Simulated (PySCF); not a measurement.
Atom-mapped SMILES (the numbers label the heavy atoms): `[CH3:1][O:2][SiH2:3][O:4][SiH2:5][C:6](=[O:7])[O:8][SiH3:9]`. Hydrogens are named by the atom that carries them.

Theory: geometry: GFN2-xTB, shieldings: GIAO PBE0/pcSseg-1, in PySCF (no solvent model, one computed conformer, non-relativistic, equivalent nuclei averaged).

Scale: ¹³C, ¹H, ²⁹Si against TMS; ¹⁷O against H2O (reference shieldings calculated alike).

```tsv
atoms	nucleus	count	δ (ppm)
H(Si9)	¹H	3	4.82
C1	¹³C	1	50.3
O4	¹⁷O	1	40.3
O2	¹⁷O	1	18.1
H(Si5)	¹H	2	?
Si9	²⁹Si	1	?
C6	¹³C	1	?
Si3	²⁹Si	1	?
O8	¹⁷O	1	214.7
Si5	²⁹Si	1	-54.9
H(Si3)	¹H	2	5.03
O7	¹⁷O	1	528.7
H(C1)	¹H	3	3.91
```

Task: Estimate the values marked ?.

Result: 
- C6: 190.3 ppm, carbonyl carbon
- H(Si5): 5.05 ppm, hydrogen on a silicon bonded to C, O
- Si3: -37.3 ppm, silicon bonded to 2 O, 2 H
- Si9: -43.5 ppm, silicon bonded to O, 3 H

Shifts are as computed. Against solution values, carbons near 30 ppm lie about +3 ppm off and those near 130 ppm about +5 ppm. Of 1211 compounds with measured shifts, 218 miss one by over three times the rms of a fit or turn the order of signals round; such compounds aren't used in these exercises. Unscaled 17O shifts of doubly bonded oxygen tend to come out too high, by tens of ppm or more. Experimental scales use liquid or dissolved standards, which lie at an offset from isolated H2O (liquid H2O: subtract about 36 ppm).

Time and hardware: the PBE0/pcSseg-1 NMR shielding run behind this (19 atoms in its input) needed 2.8 min of wall time on one thread of Intel Xeon at 2.5 GHz, with a peak memory of 0.99 GiB. The host was shared with other jobs, which can slow a run.
